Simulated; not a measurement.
Trial structure: C3H6F2 (intended: SMILES C[C@@H](F)CF), torsions set: F3-C2-C4-F5 = 120 deg, H6-C1-C2-F3 = -60 deg.

```xyz
11

C      0.7947     0.8674     0.4991
C     -0.2810    -0.2164     0.5256
F     -1.4439     0.3086     1.0617
C     -0.5694    -0.7545    -0.8752
F      0.2115    -0.1010    -1.8122
H      0.4639     1.7270    -0.1217
H      1.7279     0.4554     0.0602
H      1.0127     1.2222     1.5291
H      0.0601    -1.0522     1.1741
H     -0.3343    -1.8392    -0.9108
H     -1.6421    -0.6173    -1.1299
```
Charge 0, spin multiplicity 1.

### Question
Where does a relaxation with PBE0-D3(BJ)/def2-TZVP, restricted take it?

### Answer
After 12 energy evaluations the energy has fallen by 4.98 kcal/mol and the intended bonds are there. The end point (C1): minimum. The set torsions now read 72, -63°.

Final geometry:
```xyz
11

C      0.8853     0.7675     0.5371
C     -0.3269    -0.1256     0.4787
F     -1.4478     0.6117     0.8390
C     -0.5667    -0.7482    -0.8718
F     -0.5271     0.1954    -1.8757
H      0.7921     1.5778    -0.1862
H      1.7879     0.1970     0.3070
H      0.9884     1.1919     1.5361
H     -0.2426    -0.9459     1.2033
H      0.2075    -1.4957    -1.0742
H     -1.5500    -1.2259    -0.8932
```

Bonds are judged by distance (1.2 times the sum of covalent radii, 1.32 for bridging hydrogen, 1.5 where pieces are held stiffly; atoms across a flat four-ring of two O, N, S or halogen bridges, and doubly bridged s-block atoms, are not joined).
